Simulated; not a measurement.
Species: Zn2+. Configuration: [Ne] 3p6 3d10 4p2 (not the ground configuration).

Calculated with a radial shooting solver on a logarithmic mesh with Libxc functionals: scalar-relativistic Kohn-Sham, r2SCAN, spin-polarised, spherical densities, finite nucleus; open shells are filled with parallel spins first; meta-GGA in the generalised Kohn-Sham scheme; Fermi nuclear charge, rms radius 3.9283 fm.

Energy parts (hartree):
total: -1784.48690
kinetic: 1812.76939
electron-nucleus: -4260.93040
Hartree: 733.29116
exchange-correlation: -69.61705

Orbitals (lengths in bohr, moments of r in powers of bohr; r(90%) holds 90 % of the orbital's charge):
orbital,occ.,eigenvalue (hartree),r(90%),<r>,<r^2>,<r^4>
1s up,1,-353.0831,0.0899,0.05031,0.003406,0.00002989
1s down,1,-353.0773,0.0899,0.05031,0.003406,0.00002989
2s up,1,-44.70445,0.349,0.2258,0.06017,0.006297
2s down,1,-44.70441,0.349,0.2258,0.06016,0.006296
2p up,3,-38.93117,0.324,0.1981,0.04811,0.004679
2p down,3,-38.92748,0.324,0.1981,0.04812,0.004679
3s up,0,-6.48763,1.00,0.6706,0.5178,0.4293
3s down,0,-6.48309,1.00,0.6708,0.5179,0.4284
3p up,3,-4.73055,1.07,0.6959,0.5684,0.5551
3p down,3,-4.72498,1.06,0.6955,0.5672,0.5490
3d up,5,-1.88493,1.31,0.7804,0.7688,1.375
3d down,5,-1.87316,1.28,0.7713,0.7452,1.243
4p up,2,-0.80302,3.46,2.346,6.249,60.30
4p down,0,-0.66908,3.57,2.388,6.536,68.67
4d up,0,-0.36141,5.15,3.401,13.37,294.6

The highest occupied level is 4p up at -21.851 eV. The configuration is held as typed, so some empty levels lie below it. The density falls to 0.001 e/bohr^3 at r = 3.83 bohr. The spin density at the nucleus is -0.0595 e/bohr^3 (1s -0.2416, 2s 0.1821). Spin moment in Bohr magnetons: 2. The electron density at the nucleus is 2.498e+04 e/bohr^3 (large components only).

Run time: the calculation behind this needed 0.17 s (wall time) on one thread (processor not recorded).
